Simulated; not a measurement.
Task: Sg4+, 102 electrons, occupied as [Rn] 5f14 6d2 (the NIST ground configuration). Method: scalar-relativistic Kohn-Sham, BP86, spin-polarised, spherical densities, finite nucleus; open shells are filled with parallel spins first (spin-orbit coupling, left out, can overturn this in heavy ions); Fermi nuclear charge, rms radius 5.97 fm (estimated from 0.836 A^(1/3) + 0.57 fm); computed with a radial shooting solver on a logarithmic mesh with Libxc functionals. Some entries of the table are withheld. Estimate them.

| orbital | occ. | eigenvalue (eV) | <r> (bohr) |
|---|---|---|---|
| 1s down | 1 | -165756.6 | 0.01087 |
| 1s up | 1 | -165756.6 | 0.01087 |
| 2s up | 1 | -32888.63 | 0.04558 |
| 2s down | 1 | -32888.58 | 0.04558 |
| 2p up | 3 | -25646.24 | 0.04465 |
| 2p down | 3 | -25646.18 | 0.04465 |
| 3s up | 1 | -8700.143 | 0.1183 |
| 3s down | 1 | -8700.128 | 0.1183 |
| 3p up | 3 | -6749.843 | 0.1262 |
| 3p down | 3 | -6749.828 | 0.1262 |
| 3d up | 5 | -5421.280 | 0.1159 |
| 3d down | 5 | -5421.245 | 0.1159 |
| 4s up | 1 | -2429.624 | 0.2530 |
| 4s down | 1 | -2429.582 | 0.2530 |
| 4p up | 3 | -1796.792 | 0.2796 |
| 4p down | 3 | -1796.754 | 0.2796 |
| 4d up | 5 | -1290.496 | 0.2886 |
| 4d down | 5 | -1290.450 | 0.2886 |
| 4f up | 7 | -798.9918 | 0.2762 |
| 4f down | 7 | -798.9490 | 0.2762 |
| 5s up | 1 | -619.9592 | 0.5058 |
| 5s down | 1 | -619.8540 | 0.5059 |
| 5p up | 3 | -413.1485 | 0.5793 |
| 5p down | 3 | -413.0598 | 0.5793 |
| 5d up | 5 | -234.3168 | 0.6615 |
| 5d down | 5 | -234.2299 | 0.6614 |
| 6s up | 1 | -131.6462 | 1.079 |
| 6s down | 1 | -131.0832 | 1.075 |
| 6p up | 3 | -81.0184 | 1.348 |
| 6p down | 3 | -79.8953 | 1.340 |
| 5f up | 7 | (1) | 0.8591 |
| 5f down | 7 | (2) | 0.8547 |
| 6d up | 2 | (3) | 1.875 |
| 7s up | 0 | -40.0646 | (4) |
| 6d down | 0 | (5) | 1.876 |
| 7s down | 0 | -38.4989 | (6) |
| 7p up | 0 | -28.3583 | 3.028 |
| 6f up | 0 | -17.2933 | 3.486 |

Result: 
(1) 5f up eigenvalue (eV): -70.7302
(2) 5f down eigenvalue (eV): -70.4495
(3) 6d up eigenvalue (eV): -41.0125
(4) 7s up <r> (bohr): 2.408
(5) 6d down eigenvalue (eV): -39.3581
(6) 7s down <r> (bohr): 2.437

Timing: the calculation behind this needed 0.38 s (wall time) on one thread of Arm Neoverse V2. The host was shared with other jobs.
